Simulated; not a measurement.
The numbers below are computed, except where a source is named.
Exchange energies: the exact (Fock) value of the Kohn-Sham orbitals and density-functional approximations, as 100 (|E| - |E exact|)/|E exact|, negative where the magnitude is too small. Species: Mc [Rn] 5f14 6d10 7s2 7p3; At2+ [Hg] 6p3; Re+ [Xe] 4f14 5d5 6s1; Bi [Hg] 6p3; Sr [Kr] 5s2. Level of theory: non-relativistic Kohn-Sham, PBE, spin-polarised, spherical densities, point nucleus (a radial shooting solver on a logarithmic mesh with Libxc functionals). Every spin shell is full or empty, so the densities are truly spherical. Functionals are evaluated on that one density, not self-consistently.

functional             Mc      At2+       Re+        Bi        Sr
exact (hartree)  -620.459  -379.775  -309.850  -366.134  -101.876
LDA                 -3.26     -3.73     -3.82     -3.76     -5.43
B88                 +0.01     +0.03     +0.17     +0.04     +0.06
RPBE                -0.28     -0.26     -0.12     -0.25     -0.17
PW91                0.00     +0.01     +0.15     +0.03     +0.02
PW86                -0.54     -0.44     -0.26     -0.42     +0.01
WC                  -0.57     -0.64     -0.54     -0.63     -0.95
AM05                -3.12     -3.55     -3.61     -3.57     -5.01
B86b                -0.07     -0.04     +0.11     -0.02     +0.06
TPSS                -0.54     -0.47     -0.31     -0.45     -0.14
revTPSS             -0.90     -0.93     -0.81     -0.92     -0.83
TASK                -1.61     -1.79     -1.80     -1.80     -2.44

Run times: 5 timed runs behind this took 0.29 to 0.57 s of wall time each (median 0.46 s), on one thread (processor not recorded).
